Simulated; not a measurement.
CH8GeSSi (`S[SiH2][CH2][GeH3]`), relaxed with RKS PBE-D4/def2-SVP from a rough embedded geometry. The force threshold is 0.03 eV/Å; the program also tests the step.

Total charge 0; spin multiplicity 1.

Start:

```xyz
12

S     2.471   -0.354    0.041
Si    0.626   -1.065    0.756
C    -0.621    0.297    0.584
Ge   -0.974    0.649   -1.325
H     2.541    0.693    0.974
H     0.742   -1.463    2.177
H     0.191   -2.256   -0.037
H    -0.326    1.155    1.103
H    -1.629   -0.072    1.064
H    -1.399   -0.579   -2.026
H     0.403    1.213   -1.890
H    -2.027    1.783   -1.420
```

```tsv
step	energy (eV)	largest force (eV/Å)	largest move (Å)
1	-76366.2314	3.643	0.000
2	-76366.5350	0.706	0.161
3	-76366.5756	0.273	0.128
4	-76366.5839	0.075	0.047
5	-76366.5863	0.041	0.059
6	-76366.5924	0.097	0.195
7	-76366.5948	0.122	0.100
8	-76366.5976	0.102	0.052
9	-76366.6012	0.041	0.120
10 (rejected)	-76366.6010	0.079	0.133
11	-76366.6024	0.078	0.065
12	-76366.6027	0.031	0.057
13	-76366.6031	0.011	0.019
```

End:

```xyz
12

S     2.425   -0.675   -0.155
Si    0.571   -1.086    0.898
C    -0.720    0.254    0.599
Ge   -0.887    0.800   -1.298
H     2.676    0.485    0.517
H     0.823   -1.265    2.373
H     0.124   -2.395    0.310
H    -0.477    1.157    1.199
H    -1.706   -0.115    0.953
H    -0.847   -0.450   -2.216
H     0.263    1.762   -1.682
H    -2.245    1.529   -1.499
```

Run time 12 s (4 threads of an INTEL XEON PLATINUM 8581C on a shared host); peak host memory 0.2 GiB.

Hardware used for the timed runs behind this: 4 threads of Intel Xeon Platinum 8581C. The machines were shared, and the program was a development build.
